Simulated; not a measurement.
AlH2(OEt) (C2H7AlO), relaxed as a singlet with RKS PBE-D4/def2-SVP, starting from the GFN2-xTB geometry. Force threshold 0.02 eV/Å.

Start:

Cartesian coordinates in Å:
```
Al -1.998 -1.014 -0.458
H -1.984 -2.353 -1.205
H -3.257 -0.550 0.284
O -0.664 -0.058 -0.473
C 0.504 0.715 -0.414
C 1.372 0.304 0.768
H 1.060 0.583 -1.350
H 0.223 1.770 -0.322
H 2.273 0.911 0.797
H 0.821 0.437 1.696
H 1.649 -0.744 0.676
```

```json
{"step": "1", "energy (eV)": "-10818.3784", "largest force component (eV/Å)": "1.103", "SCF passes": "24"}
{"step": "2", "energy (eV)": "-10818.4995", "largest force component (eV/Å)": "0.672", "SCF passes": "28"}
{"step": "3", "energy (eV)": "-10818.5190", "largest force component (eV/Å)": "0.140", "SCF passes": "29"}
{"step": "4", "energy (eV)": "-10818.5196", "largest force component (eV/Å)": "0.041", "SCF passes": "29"}
{"step": "5", "energy (eV)": "-10818.5197", "largest force component (eV/Å)": "0.014", "SCF passes": "22"}
```

Force components are those of the run's own axes.

End:

| atom | x (Å) | y (Å) | z (Å) |
| --- | --- | --- | --- |
| Al1 | -2.040 | -1.034 | -0.468 |
| H2 | -1.988 | -2.420 | -1.259 |
| H3 | -3.332 | -0.516 | 0.314 |
| O4 | -0.661 | -0.059 | -0.470 |
| C5 | 0.499 | 0.708 | -0.411 |
| C6 | 1.382 | 0.310 | 0.768 |
| H7 | 1.076 | 0.596 | -1.360 |
| H8 | 0.235 | 1.790 | -0.328 |
| H9 | 2.301 | 0.932 | 0.798 |
| H10 | 0.842 | 0.446 | 1.727 |
| H11 | 1.687 | -0.753 | 0.689 |

By distances, no bond broke or formed. The bond that changes most is Al1–H3, from 1.53 to 1.60 Å (atoms count from 1).

No frequencies were taken in this run, so the end may be a saddle point.

It took 6 s on 2 threads of AMD EPYC 7R13 on a shared host.
